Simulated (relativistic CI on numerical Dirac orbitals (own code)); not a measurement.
**What each ingredient does to the levels of Cf²¹⁺**

Base calculation: Dirac-Coulomb-Breit CI, orbitals from a KLI potential per configuration, QED by a radiative potential, unscaled Slater integrals.

Configuration list (outside the closed core [Kr] 4d10 4f14): 5s2 5p6 5d9, 5s2 5p6 5d8 5f, 5s2 5p5 5d10, 5s2 5p6 5d8 6s, 5s2 5p6 5d8 5g, 5s 5p6 5d10, 5s2 5p5 5d9 5f, 5s2 5p6 5d8 6p, 5s2 5p6 5d7 5f 6s, 5s2 5p6 5d7 6s 6p, 5s2 5p6 5d8 6d, 5s2 5p5 5d9 5g, 5s 5p6 5d9 5f, 5s2 5p5 5d9 6s, 5s2 5p6 5d7 6s2, 5s2 5p6 5d6 5f 6s2, 5s2 5p6 5d6 5g 6s2, 5s2 5p5 5d7 5f 6s2. Double excitations out of closed p, d and f shells are left out; levels of such configurations are missing from the list, as are those of other unlisted configurations, and high levels can miss mixing partners.

Variants: (1) valence Slater integrals scaled by 0.9; (2) configuration mixing switched off. Shifts of the energy above 5s2 5p6 5d9 2D_5/2, in cm⁻¹, for the lowest level and the first level of each name with at least 55 % of one term (blank where a level changes its place among those of its configuration and J or its character, or is not in the variant):

| Level | Base | Δ(1) | Δ(2) |
| --- | --- | --- | --- |
| 5s2 5p6 5d9 2D_5/2 | 0 | 0 | 0 |
| 5s2 5p6 5d9 2D_3/2 | 119371 | -298 | -1253 |
| 5s2 5p6 5d8 6s 4F_9/2 | 1014960 | +304 | -9611 |
| 5s2 5p6 5d8 6s 2F_7/2 | 1028889 | -1061 | -9218 |
| 5s2 5p5 5d10 2P°_3/2 | 1052551 | +9106 | +88335 |
| 5s2 5p6 5d8 5f 4I°_15/2 | 1117617 | +2769 | -7312 |
| 5s2 5p6 5d8 5f 4H°_13/2 | 1127599 | +1827 | -7795 |
| 5s2 5p6 5d8 6s 4F_7/2 | 1133336 | +133 | -9545 |
| 5s2 5p6 5d8 6s 4F_5/2 | 1134970 | +130 | -9449 |
| 5s2 5p6 5d8 6s 4P_3/2 | 1152266 | -1556 | -9243 |
| 5s2 5p6 5d8 6s 2P_3/2 | 1164153 | -2760 | -9012 |
| 5s2 5p6 5d8 6s 2G_9/2 | 1165858 | -3172 | -9241 |
| 5s2 5p6 5d8 6s 2G_7/2 | 1168689 | -3340 | -9033 |
| 5s2 5p6 5d8 6s 2P_1/2 | 1170166 | -3454 | -8869 |

At this charge energies of transitions that change n are usually good to better than 1 %, and those within a shell (Δn = 0) to a few per cent.

Ionisation energy from the two ground configurations alone: base 565.383 eV; valence Slater integrals scaled by 0.9 565.553 eV. The NIST ASD value (theoretical) is 566 eV.

LS names give the leading component of a level, which can be under half, so a name can repeat, a term be missing and a line seem to break the LS rules.

Cost: 3 timed runs behind this needed 2.1 to 2.2 s of wall time each, on one thread of Intel Xeon 6975P-C (Granite Rapids). The hosts were shared with other jobs.
